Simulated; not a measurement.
Tm3+, configuration [Xe] 4f12.

Method: Dirac Kohn-Sham, PBE, spin-unpolarised, spherical densities, point nucleus; open shells are shared between the two j in proportion to 2j + 1; computed with a radial shooting solver on a logarithmic mesh with Libxc functionals.

Energy parts (hartree):
part                       energy
total                 -13580.5134
kinetic                15041.4260
electron-nucleus      -33587.0157
Hartree                 5250.9365
exchange-correlation    -285.8603

Orbitals (lengths in bohr, moments of r in powers of bohr; r(max) is where P^2 peaks; r(90%) holds 90 % of the orbital's charge):
orbital	occ.	eigenvalue (hartree)	r(max)	r(90%)	small-component weight
1s1/2	2	-2177.485	0.01261	0.0363	6.69e-02
2s1/2	2	-368.1784	0.07206	0.131	1.50e-02
2p1/2	2	-350.9496	0.05403	0.116	1.50e-02
2p3/2	4	-314.9274	0.06035	0.126	1.38e-02
3s1/2	2	-83.71773	0.2035	0.324	4.84e-03
3p1/2	2	-76.14499	0.1912	0.316	4.78e-03
3p3/2	4	-68.53909	0.2043	0.335	4.42e-03
3d3/2	4	-55.63545	0.1611	0.307	4.31e-03
3d5/2	6	-53.97366	0.1648	0.313	4.20e-03
4s1/2	2	-17.48800	0.4646	0.715	1.56e-03
4p1/2	2	-14.44271	0.4664	0.736	1.48e-03
4p3/2	4	-12.72203	0.4943	0.782	1.34e-03
4d3/2	4	-7.71431	0.4958	0.848	1.16e-03
4d5/2	6	-7.40051	0.5049	0.864	1.12e-03
5s1/2	2	-3.07662	1.083	1.74	3.26e-04
5p1/2	2	-2.22921	1.175	1.96	2.62e-04
5p3/2	4	-1.99939	1.258	2.11	2.29e-04
4f5/2	5.14286	-1.33753	0.4901	1.27	7.08e-04
4f7/2	6.85714	-1.29072	0.4953	1.30	6.92e-04

The highest occupied level is 4f7/2 at -35.122 eV. For comparison, the ionisation energy in NIST's Atomic Spectra Database is 42.41 eV (semi-empirical). In exact Kohn-Sham theory the highest level is minus the ionisation energy, but local and semilocal functionals leave it too shallow, through self-interaction and a potential that decays too fast; potentials with the right tail come closer. Summed over all electrons, <r^2> = 32.80 bohr^2, which gives a Langevin (diamagnetic) susceptibility term of -26 x 10^-6 cm^3/mol. The density falls to 0.001 e/bohr^3 at r = 3.11 bohr.

Beside tabulated values, note that spin-unpolarised runs miss the spin-polarisation part of the exchange energy of open shells.

The calculation behind this took 0.23 s of wall time on one thread (processor not recorded).
